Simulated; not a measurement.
Reactions of `CB[SiH](N)N`.

Isolated molecules relaxed with PBE0-D4/def2-TZVP; ΔE leaves out vibrations. CBS: MP2 limit from def2 TZ/QZ plus the TZ coupled-cluster correction, frozen cores. This one scheme is used for every species, atoms too. DFT in def2-TZVPP. Open shells (•) are unrestricted, without spin–orbit coupling. Spin–orbit coupling would lower the free atoms: a little for B, C, Si. Each species was taken in one conformer, which may not be the lowest.

```
                                             reaction  PBE0-D4 (kJ/mol)  ωB97X-V (kJ/mol)  CCSD/CBS(def2) (kJ/mol)
         `CB[SiH](N)N` + `NCF` → `CBNCF` + `N[SiH2]N`              -162              -166                     -169
                     `CB[SiH](N)N` → `CBN` + `N[SiH]`                50                52                       44
    `CB[SiH](N)N` + `OBCCl` → `CBCBO` + `N[SiH](N)Cl`              -224              -225                     -230
               `CB[SiH](N)N` + H₂ → `CB[SiH2]N` + NH₃                31                32                       32
  `CB[SiH](N)N` + `CN(C)C` → `CBN(C)C` + `C[SiH](N)N`              -243              -241                     -247
`CB[SiH](N)N` + `O[SiH3]` → `N[SiH](N)O[SiH3]` + `BC`              -157              -169                     -174
          `CB[SiH](N)N` → B• + C• + 9 H• + 2 N• + Si•              4960              4987                     4896
           `CB[SiH](N)N` + HCl → `N[SiH](N)Cl` + `BC`              -145              -152                     -153
                      `CB[SiH](N)N` → `BC` + `N[Si]N`               100                97                       88
            `CB[SiH](N)N` + H₂O → `N[SiH](N)O` + `BC`              -137              -150                     -150
```

(1) Give the CCSD(T)/CBS values in the same order. (An estimate is asked.)

Largest T1 diagnostic: 0.015, for `N[SiH]`.

## Answers

(1) The calculation gave: -168, 45, -228, 36, -248, -170, 4956, -150, 90, -147 kJ/mol.

Wall-clock times of runs on species here (2 to 15 atoms): PBE0-D4/def2-TZVPP single point (22 runs), 0.05 to 5.5 s each on 2 to 4 threads, plus one NVIDIA H100 GPU for one of the runs; PBE0-D4/def2-TZVP vibrational analysis (19 runs), 0.15 s to 9.6 min each on 2 to 4 threads, plus one NVIDIA H100 GPU for one of the runs. They ran on various AMD EPYC, Arm Neoverse and Intel Xeon processors (where recorded). Some hosts and some GPUs were shared, and the program was a development build.
